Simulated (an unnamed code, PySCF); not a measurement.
Gas-phase reaction (SMILES): O[Si](O)(O)F [fluoro(trihydroxy)silane] + F (HF) -> O[Si](O)(F)F [difluoro(dihydroxy)silane] + O (H2O); hydrogen fluoride cleaves one Si-O bond, a model of a ligand-exchange step.

Geometries: B3LYP-D3(BJ)/def2-TZVP minima from the unnamed code, one conformer each, not searched for the lowest. Cores are frozen in the correlated levels unless marked. Spin-orbit coupling is left out. No relativistic terms. CBS marks a two-point X^-3 extrapolation of the correlation energy; Hartree-Fock from the larger set (for Q and 5 zeta extrapolated as (X+1)exp(-9√X)). Thermal terms are rigid-rotor harmonic-oscillator values from B3LYP-D3(BJ) frequencies (unnamed code or PySCF) at 298.15 K and 1 atm. 1 Eh = 627.5095 kcal/mol.

```
species       E, CCSD(T)/CBS(cc-pV(Q+d)Z,cc-pV(5+d)Z) (unnamed code) (Eh)  E, PBE-D3(BJ)/def2-TZVPD (unnamed code + dftd3) (Eh)  H - E (Eh)
------------  -----------------------------------------------------  ----------------------------------------------  ----------
O[Si](O)(O)F                                             -616.44012                                      -616.73367     0.05355
F (HF)                                                   -100.39528                                      -100.39533     0.01259
O[Si](O)(F)F                                             -640.47423                                      -640.76191     0.04180
O (H2O)                                                   -76.37670                                       -76.38147     0.02495
```

**Question.** Work out ΔE and ΔH at 298.15 K at the first level, then ΔH at the second.

**Answer.** 
1. ΔE = [(-640.47423) + (-76.37670)] - [(-616.44012) + (-100.39528)] = -0.01553 Eh = -9.7 kcal/mol at CCSD(T)/CBS(cc-pV(Q+d)Z,cc-pV(5+d)Z).
2. The terms H - E add up to 0.00061 Eh, so ΔH = (-0.01553 + (0.00061))×627.5095 = -9.4 kcal/mol.
3. At PBE-D3(BJ)/def2-TZVPD the same steps give ΔE = -9.0 and ΔH = -8.6 kcal/mol, slightly less exothermic than at the first level.
4. These values are not checked against measurement here, since the tables used lack a sound gas-phase enthalpy of formation for at least one species.
